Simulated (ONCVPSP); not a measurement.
# What one change does to a pseudopotential (protactinium (Pa), ONCV)

```json
{
 "Element": "protactinium (Pa)",
 "Generator": "ONCVPSP 4.0.1",
 "Type": "optimised norm-conserving Vanderbilt (ONCV)",
 "Functional": "LDA (Perdew-Wang 92)",
 "Relativity": "scalar-relativistic",
 "Frozen core": "[Xe] 4f14 5d10",
 "Valence charge": "13",
 "Reference configuration": "5f2 6s2 6p6 6d1 7s2",
 "Partial waves": "6s+7s: rc 2.65 bohr, ncon 3, nbas 6, qcut 5 1/bohr, 2 projectors; 6p: rc 2.20 bohr, ncon 4, nbas 8, qcut 3.6 1/bohr, 2 projectors, debl 3.6 Ha; 6d: rc 4.00 bohr, ncon 4, nbas 9, qcut 3.2 1/bohr, 2 projectors, debl 1.8 Ha; 5f: rc 1.85 bohr, ncon 4, nbas 9, qcut 7.6 1/bohr, local",
 "Local potential": "the f channel",
 "Core correction": "Teter function, fcfact 1.75, rcfact 1.15"
}
```

Change: p: rc 2.78.

Cutoffs: the cutoffs (Ha) at which the residual kinetic energy of the hardest occupied pseudo-wave falls to 1 and 0.1 mHa per electron; they do not see the model core or the augmentation charge, which bear on the density cutoff. Errors are all-electron minus pseudo energies relative to the spin-unpolarised reference configuration.

Predict the effect on cutoff, ghosts and configuration errors.

The potential gets neither clearly harder nor softer (27 Ha and 55 Ha → 27 Ha and 55 Ha); both files keep a bound ghost (s); of the 3 tests that both files solve, the error grows in 1 and shrinks in 0 by more than 15 % and 0.3 meV (median size 13.7 → 13.7 meV).

| quantity | base | changed |
| --- | --- | --- |
| cutoff, loose | 27 Ha | 27 Ha |
| cutoff, tight | 55 Ha | 55 Ha |
| loose cutoff by channel | s 7.9 Ha, p 19 Ha, d 3.6 Ha, f 27 Ha | s 7.9 Ha, p 4.5 Ha, d 3.6 Ha, f 27 Ha |
| bound ghosts | s | s |
| GHOST(+) flags under 300 eV | d at 1.2 eV, p at 109.3 eV | d at 1.2 eV, p at 76.1 eV |
| tests with a reliable result | 3 of 4 | 3 of 4 |
| error for 5f2 6s2 6p6 6d1 7s1, meV [ΔE 6.80 eV] | -4.1 | -4.1 |
| error for 5f2 6s2 6p6 6d1 7s0, meV [ΔE 18.91 eV] | -14 | -14 |
| error for 5f2 6s2 6p5 6d1 7s2, meV [ΔE 26.84 eV] | -42 | -63 |
| s: phases at 2.69 bohr within 0.05 rad from the reference energy up to (Ha; the scan ends near 5) | 3.3 | 3.3 |
| d: phases at 4.06 bohr within 0.05 rad from the reference energy up to (Ha; the scan ends near 5) | 0.5 | 0.5 |
| f: phases at 1.88 bohr within 0.05 rad from the reference energy up to (Ha; the scan ends near 5) | 1.0 | 1.0 |
| rms error of d²Exc/dni dnj with the model core, mHa | 4.46 | 4.43 |

 A true bound ghost makes a file unfit for plane-wave use even where its test errors are small: the radial tests pick states by their node count and pass the ghost by.

Timing: of two timed runs behind this, the shorter needed 5.9 s of wall time and the longer 6.1 s, on one thread (processor not recorded).
